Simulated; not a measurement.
Reaction (ligand exchange at the Al–Se bond): `C[Se][AlH][Br]` + H–F → `[F][AlH][Br]` + `C[SeH]`

Isolated molecules relaxed with PBE0-D4/def2-TZVP; ΔE leaves out vibrations. CBS: MP2 limit from def2 TZ/QZ plus the TZ coupled-cluster correction, frozen cores. This one scheme is used for every species. Functionals use def2-TZVPP. B3LYP here is the variant with VWN-RPA as its local correlation; programs differ in this. HSE06 is defined as in plane-wave codes. For Br, Se outer-core shells are correlated without core-valence functions, which leaves a few kJ/mol of doubt a bond. Scalar relativity is left out up to krypton. Each species was taken in one conformer, which may not be the lowest.

```json
{"level": "PBE-D4", "ΔE (kcal/mol)": "-12.8", "difference from CCSD(T)/CBS": "1.3"}
{"level": "revPBE-D4", "ΔE (kcal/mol)": "-12.7", "difference from CCSD(T)/CBS": "1.4"}
{"level": "BLYP-D4", "ΔE (kcal/mol)": "-16.5", "difference from CCSD(T)/CBS": "-2.4"}
{"level": "r2SCAN-D4", "ΔE (kcal/mol)": "-15.5", "difference from CCSD(T)/CBS": "-1.4"}
{"level": "B97M-V", "ΔE (kcal/mol)": "-17.8", "difference from CCSD(T)/CBS": "-3.7"}
{"level": "PBE0-D4", "ΔE (kcal/mol)": "-12.5", "difference from CCSD(T)/CBS": "1.6"}
{"level": "B3LYP-D4", "ΔE (kcal/mol)": "-16.1", "difference from CCSD(T)/CBS": "-2.0"}
{"level": "r2SCANh-D4", "ΔE (kcal/mol)": "-15.1", "difference from CCSD(T)/CBS": "-1.0"}
{"level": "r2SCAN0-D4", "ΔE (kcal/mol)": "-14.6", "difference from CCSD(T)/CBS": "-0.5"}
{"level": "HSE06-D4", "ΔE (kcal/mol)": "-12.3", "difference from CCSD(T)/CBS": "1.8"}
{"level": "BHLYP-D4", "ΔE (kcal/mol)": "-16.0", "difference from CCSD(T)/CBS": "-1.9"}
{"level": "ωB97X-V", "ΔE (kcal/mol)": "-16.5", "difference from CCSD(T)/CBS": "-2.4"}
{"level": "ωB97M-V", "ΔE (kcal/mol)": "-16.0", "difference from CCSD(T)/CBS": "-1.9"}
{"level": "B2PLYP", "ΔE (kcal/mol)": "-17.4", "difference from CCSD(T)/CBS": "-3.3"}
{"level": "PBE", "ΔE (kcal/mol)": "-14.4", "difference from CCSD(T)/CBS": "-0.3"}
{"level": "revPBE", "ΔE (kcal/mol)": "-15.1", "difference from CCSD(T)/CBS": "-1.0"}
{"level": "BLYP", "ΔE (kcal/mol)": "-19.5", "difference from CCSD(T)/CBS": "-5.4"}
{"level": "r2SCAN", "ΔE (kcal/mol)": "-15.9", "difference from CCSD(T)/CBS": "-1.8"}
{"level": "PBE0", "ΔE (kcal/mol)": "-14.0", "difference from CCSD(T)/CBS": "0.1"}
{"level": "B3LYP", "ΔE (kcal/mol)": "-18.7", "difference from CCSD(T)/CBS": "-4.6"}
{"level": "r2SCANh", "ΔE (kcal/mol)": "-15.6", "difference from CCSD(T)/CBS": "-1.5"}
{"level": "r2SCAN0", "ΔE (kcal/mol)": "-15.2", "difference from CCSD(T)/CBS": "-1.1"}
{"level": "HSE06", "ΔE (kcal/mol)": "-13.8", "difference from CCSD(T)/CBS": "0.3"}
{"level": "BHLYP", "ΔE (kcal/mol)": "-18.7", "difference from CCSD(T)/CBS": "-4.6"}
{"level": "CAM-B3LYP", "ΔE (kcal/mol)": "-19.7", "difference from CCSD(T)/CBS": "-5.6"}
{"level": "LC-ωPBE", "ΔE (kcal/mol)": "-16.8", "difference from CCSD(T)/CBS": "-2.7"}
{"level": "RPA@PBE/def2-TZVPP", "ΔE (kcal/mol)": "-16.1", "difference from CCSD(T)/CBS": "-2.0"}
{"level": "HF/def2-SVP", "ΔE (kcal/mol)": "-19.6", "difference from CCSD(T)/CBS": "-5.5"}
{"level": "CCSD/def2-SVP", "ΔE (kcal/mol)": "-18.3", "difference from CCSD(T)/CBS": "-4.2"}
{"level": "CCSD(T)/def2-SVP", "ΔE (kcal/mol)": "-17.6", "difference from CCSD(T)/CBS": "-3.5"}
{"level": "HF/def2-TZVPP", "ΔE (kcal/mol)": "-19.5", "difference from CCSD(T)/CBS": "-5.4"}
{"level": "MP2/def2-TZVPP", "ΔE (kcal/mol)": "-14.1", "difference from CCSD(T)/CBS": "0.0"}
{"level": "SCS-MP2/def2-TZVPP", "ΔE (kcal/mol)": "-16.1", "difference from CCSD(T)/CBS": "-2.0"}
{"level": "CCSD(T)/def2-TZVPP", "ΔE (kcal/mol)": "-15.1", "difference from CCSD(T)/CBS": "-1.0"}
{"level": "HF/def2-QZVPP", "ΔE (kcal/mol)": "-20.4", "difference from CCSD(T)/CBS": "-6.3"}
{"level": "MP2/def2-QZVPP", "ΔE (kcal/mol)": "-13.8", "difference from CCSD(T)/CBS": "0.3"}
{"level": "SCS-MP2/def2-QZVPP", "ΔE (kcal/mol)": "-15.9", "difference from CCSD(T)/CBS": "-1.8"}
{"level": "HF/CBS(def2)", "ΔE (kcal/mol)": "-20.5", "difference from CCSD(T)/CBS": "-6.4"}
{"level": "MP2/CBS(def2)", "ΔE (kcal/mol)": "-13.0", "difference from CCSD(T)/CBS": "1.1"}
{"level": "CCSD/CBS(def2)", "ΔE (kcal/mol)": "-15.1", "difference from CCSD(T)/CBS": "-1.0"}
{"level": "CCSD(T)/CBS", "ΔE (kcal/mol)": "-14.1", "difference from CCSD(T)/CBS": "0"}
```

Largest T1 diagnostic among the species: 0.009.

Leaving LDA and LC-ωPBE aside and taking each functional with its dispersion term where it has one, the values, not all of them listed here, spread over 5.7 kcal/mol, from CAM-B3LYP-D4 to HSE06-D4. LDA lies +1.4 kcal/mol from PBE without D4. At CCSD(T), def2-SVP lies −3.5 kcal/mol from the extrapolated value and def2-TZVPP −1.0 kcal/mol.

CCSD(T)/CBS has its own doubt, a few kJ/mol and more with outer-core shells, so smaller differences from it don't rank the levels.

Wall times of runs on species here (2 to 8 atoms): CCSD(T)/def2-QZVPP single point, 0.75 s on 2 threads; CCSD(T)/def2-SVP single point (4 runs), 0.15 to 8.5 s each on 2 to 4 threads; CAM-B3LYP-D4/def2-TZVPP single point (4 runs), 0.2 to 4.4 s each on 2 to 4 threads; r2SCAN-D4/def2-TZVPP single point (4 runs), 0.5 to 5.5 s each on 2 to 4 threads; wB97M-V/def2-TZVPP single point (4 runs), 0.55 to 15 s each on 2 to 4 threads; PBE0-D4/def2-TZVP vibrational analysis (4 runs), 1.2 s to 2.4 min each on 2 to 4 threads. The processor was Arm Neoverse V2 (where recorded). Some hosts were shared, and the program was a development build.
